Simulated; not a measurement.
Q: Species: Hs2+. Configuration: [Rn] 5f14 6d5 7s1. All-electron calculation, non-relativistic Kohn-Sham, exchange-only B88, spin-polarised, spherical densities, point nucleus; open shells are filled with parallel spins first (spin-orbit coupling, left out, can overturn this in heavy ions); relativity is left out, which matters for an element this heavy. Program: a radial shooting solver on a logarithmic mesh with Libxc functionals. Some entries of the table are withheld. Estimate them.

| orbital | occ. | eigenvalue (hartree) | <1/r> (bohr^-1) | r(max) (bohr) |
|---|---|---|---|---|
| 1s up | 1 | -5151.420 | 107.4 | 0.009292 |
| 1s down | 1 | -5151.419 | 107.4 | 0.009292 |
| 2s up | 1 | -923.6225 | 25.65 | 0.05006 |
| 2s down | 1 | -923.6153 | 25.65 | 0.05006 |
| 2p up | 3 | -898.4332 | 25.71 | 0.03866 |
| 2p down | 3 | -898.4276 | 25.71 | 0.03866 |
| 3s up | 1 | -245.9864 | 10.25 | 0.1340 |
| 3s down | 1 | -245.9837 | 10.25 | 0.1340 |
| 3p up | 3 | -233.2087 | 10.22 | 0.1251 |
| 3p down | 3 | -233.2062 | 10.22 | 0.1251 |
| 3d up | 5 | -209.3102 | 10.19 | 0.09682 |
| 3d down | 5 | -209.3060 | 10.19 | 0.09683 |
| 4s up | 1 | -68.14022 | 4.791 | 0.2862 |
| 4s down | 1 | -68.13592 | 4.791 | 0.2862 |
| 4p up | 3 | -61.90536 | 4.725 | 0.2817 |
| 4p down | 3 | -61.90070 | 4.725 | 0.2817 |
| 4d up | 5 | -50.18874 | 4.598 | 0.2676 |
| 4d down | 5 | -50.18307 | 4.598 | 0.2676 |
| 4f up | 7 | -33.70006 | 4.413 | 0.2203 |
| 4f down | 7 | -33.69475 | 4.413 | 0.2203 |
| 5s up | 1 | -16.39134 | 2.338 | 0.5645 |
| 5s down | 1 | -16.38079 | 2.338 | 0.5646 |
| 5p up | 3 | -13.72066 | 2.254 | 0.5744 |
| 5p down | 3 | -13.71009 | 2.254 | 0.5745 |
| 5d up | 5 | -8.89617 | 2.071 | 0.5963 |
| 5d down | 5 | -8.88433 | 2.071 | 0.5964 |
| 6s up | 1 | -3.01289 | 1.020 | 1.169 |
| 6s down | 1 | -2.90873 | 1.034 | 1.161 |
| 5f up | 7 | -2.85671 | (1) | 0.6489 |
| 5f down | 7 | -2.83363 | (2) | 0.6486 |
| 6p up | 3 | -2.19085 | 0.9239 | 1.254 |
| 6p down | 3 | -2.06968 | 0.9390 | 1.242 |
| 6d up | 5 | -0.95205 | 0.6932 | 1.536 |
| 6d down | 0 | -0.79911 | 0.7030 | 1.511 |
| 7s up | 1 | -0.68305 | 0.4105 | 2.753 |

A: 
(1) 5f up <1/r> (bohr^-1): 1.696
(2) 5f down <1/r> (bohr^-1): 1.704

Timing: the run behind this took 0.24 s (wall time) on one thread (processor not recorded).
